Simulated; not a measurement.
Input (revPBE/def2-TZVPD):

Input:
```yaml
crystal:
  periodic: [false, false, false]
  atoms:
    - {symbol: C, position_ang: [-0.18626734, -1.01819829, 0.69076495]}
    - {symbol: C, position_ang: [0.37705736, 0.03734785, 0.14778293]}
    - {symbol: O, position_ang: [-0.06247492, 0.87755403, -0.78775978]}
    - {symbol: H, position_ang: [-1.23594206, -1.24403079, 0.51478391]}
    - {symbol: H, position_ang: [0.37796789, -1.67190592, 1.33931723]}
    - {symbol: H, position_ang: [0.21303349, 1.78060702, -0.58331023]}
basis:
  gaussian:
    orbitals: def2-TZVPD
hamiltonian:
  xc: {name: revPBE}
magnetization: {spin_polarized: true, initial_magnetization: 1}
output: {forces: true}
```

End of the output:

```
integrals: 0.03 GiB planned
685 factors; their error is unknown
mean field: 0.47 GiB planned
mean field evaluation 1: about -4159.2948 eV, gradient 4.4e1 eV
mean field evaluation 2: about -4146.4253 eV, gradient 6.5e1 eV
mean field evaluation 4: about -4167.3617 eV, gradient 7.0e0 eV
mean field evaluation 8: about -4167.5995 eV, gradient 2.3e-1 eV
mean field evaluation 16: about -4167.5795 eV, gradient 4.2e-4 eV
mean field -4167.57953894 eV, -153.1557231693 hartree, gradient 4.7e-5 eV, S^2 0.755898; 0 other end points of the search recorded, 0 dependent functions left out
the calculation of the forces begins
reference -4167.57959744 eV, -153.1557253190 hartree; 12, 11 occupied and 129, 130 virtual orbitals, 685 factors
Total energy: -4167.57959744 eV, -153.1557253190 hartree
Atom 0 at    -0.186267    -1.018198     0.690765 Å, force    -0.153873    -0.351158     0.168098 eV/Å
Atom 1 at     0.377057     0.037348     0.147783 Å, force     0.474548     0.317395     0.068971 eV/Å
Atom 2 at    -0.062475     0.877554    -0.787760 Å, force    -0.298109    -0.066416    -0.495091 eV/Å
Atom 3 at    -1.235942    -1.244031     0.514784 Å, force    -0.332462    -0.091346    -0.035566 eV/Å
Atom 4 at     0.377968    -1.671906     1.339317 Å, force     0.165000    -0.208649     0.193250 eV/Å
Atom 5 at     0.213033     1.780607    -0.583310 Å, force     0.144895     0.400174     0.100338 eV/Å
Dipole moment:    -0.011277     0.267983     0.035340 e Å
```
